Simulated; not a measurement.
`B[SiH](Cl)Br` + CH₃NH₂ → `BNC` + `Cl[SiH2]Br` at 400 K and 1 bar (cleavage of the B–Si bond).

Computed with an electronic-structure code on PBE0-D4/def2-TZVP structures; ΔE is electronic, products minus reactants. CCSD(T)/CBS adds triple-zeta CCSD(T) − MP2 to the extrapolated MP2 energy (def2 sets, frozen cores). For Br outer-core shells are correlated without core-valence functions, which leaves a few kJ/mol of doubt a bond. Scalar relativity is left out up to krypton. Close contacts that the SMILES don't draw, and that count in the energies: Br···B 2.50 Å in `B[SiH](Cl)Br`.

```json
{"species": "`B[SiH](Cl)Br`", "CCSD(T)/CBS energy (Eh)": "-3348.83268", "H − E (kJ/mol)": "113.8", "S (J/(mol·K))": "369.6"}
{"species": "CH₃NH₂", "CCSD(T)/CBS energy (Eh)": "-95.75281", "H − E (kJ/mol)": "185.4", "S (J/(mol·K))": "256.0"}
{"species": "`BNC`", "CCSD(T)/CBS energy (Eh)": "-121.18426", "H − E (kJ/mol)": "222.8", "S (J/(mol·K))": "289.6"}
{"species": "`Cl[SiH2]Br`", "CCSD(T)/CBS energy (Eh)": "-3323.46904", "H − E (kJ/mol)": "73.3", "S (J/(mol·K))": "324.7"}
```

H − E and S are ideal-gas, rigid-rotor, harmonic terms from PBE0-D4/def2-TZVP, for one conformer and one mirror image of each species. 1 Eh = 2625.50 kJ/mol, R = 8.31446 J/(mol·K).

Problem. By hand: ΔE, ΔH, ΔS and ΔG.

Solution. ΔE = (-121.18426) + (-3323.46904) − (-3348.83268) − (-95.75281) = -0.06781 Eh = -178.0 kJ/mol. Δ(H − E) = 222.8 + 73.3 − 113.8 − 185.4 = -3.1, so ΔH = -181.1 kJ/mol. ΔS = 289.6 + 324.7 − 369.6 − 256.0 = -11.3 J/(mol·K). ΔG = -181.1 − 400 × (-11.3)/1000 = -176.6 kJ/mol.

Problem. By hand: the equilibrium constant, and the temperature at which ΔG would vanish if ΔH and ΔS stayed fixed.

Solution. log₁₀ K = −ΔG/(RT ln 10) = 23.1. ΔG = 0 at ΔH/ΔS = 16027 K, far beyond where these terms or the molecules hold.

The number of gas molecules stays the same, so ΔS is small and ΔH decides. A doubt of 5 kJ/mol in ΔE shifts log₁₀ K by 0.7 here. Other conformers and mirror images would add mixing entropy, several J/(mol·K) or more a flexible species. These are equilibria of isolated gas molecules and say nothing of rates. Largest T1 diagnostic: 0.012 (customary marks: 0.02 for closed shells, 0.045 for open ones).

Wall-clock times of runs on species here (5 to 9 atoms): PBE0-D4/def2-TZVP relaxation (4 runs), 4.4 to 40 s each; PBE0-D4/def2-TZVP vibrational analysis (4 runs), 25 s to 2.4 min each. They ran on 2 to 4 threads of Arm Neoverse V2 (where recorded). Some hosts were shared, so the times are rough. The program was a development build.
